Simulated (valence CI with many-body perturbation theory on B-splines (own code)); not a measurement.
**Questions on Fm XXXVII**

Calculated by relativistic CI+MBPT: four valence electrons over a frozen Dirac-Fock core [Kr] 4d10 4f14, a basis of 11 s, 11 p, 9 d, 7 f, 5 g, 2 h, 1 i functions for each j, with the one-electron correlation potential Σ1 (screened to all orders), the two-electron term Σ2, the three-electron term Σ3, Breit, model QED; selected single and double excitations, second order for the rest (own B-spline code, finite nucleus).

The last digits are not significant, and no measured levels were compared; by estimate large intervals hold to a few tenths of a per cent, small ones and those within an open d or f shell to about a per cent. The list stops below the first excitations out of the core.

Levels are named by their leading jj configuration (3d3/2^4 stands for four electrons in 3d with j = 3/2), which in mixed levels can hold well under half, so a name can repeat and another be missing.

Rates and lifetimes use the calculated energies. Strong lines usually hold to 10 to 20 %, long lifetimes can be off by a factor of two.

Task: What is the ground level?

Result: (5s^2 5p1/2^2) J=0, composition 68 % 5s²5p² ³P + 31 % 5s²5p² ¹S.

Task: Name the longest-lived excited levels whose lifetime is computed, and their main decay.

Result: (5s^2 5p1/2 5p3/2) J=2 at 997110 cm⁻¹ lives 527 ns, mostly by E2 to (5s^2 5p1/2^2) J=0; (5s^2 5p1/2 5p3/2) J=1 at 972980 cm⁻¹ lives 95.8 ns, mostly by M1 to (5s^2 5p1/2^2) J=0.

Task: Where does the other parity begin?

Result: At (5s 5p1/2^2 5p3/2) J=2, 1649500 cm⁻¹.

Task: Among levels below 2016300 cm⁻¹, which E1 lines absorb most strongly from the ground level?

Result: to (5s 5p1/2^2 5p3/2) J=1 at 5.781 nm, f = 1.10.

Task: How well does LS coupling describe the low levels?

Result: Among the lowest 6 levels the leading LS term, summed over configurations, holds 63 % on average. For single configurations the figures are 63 % in LS and 99 % in jj coupling. Terms mix most in the J = 1 level at 1729700 cm⁻¹, where the leading one holds 33 %.

Timing: the run behind this took 1.7 min on one thread of Arm Neoverse V2. The host was shared, so the time is rough.
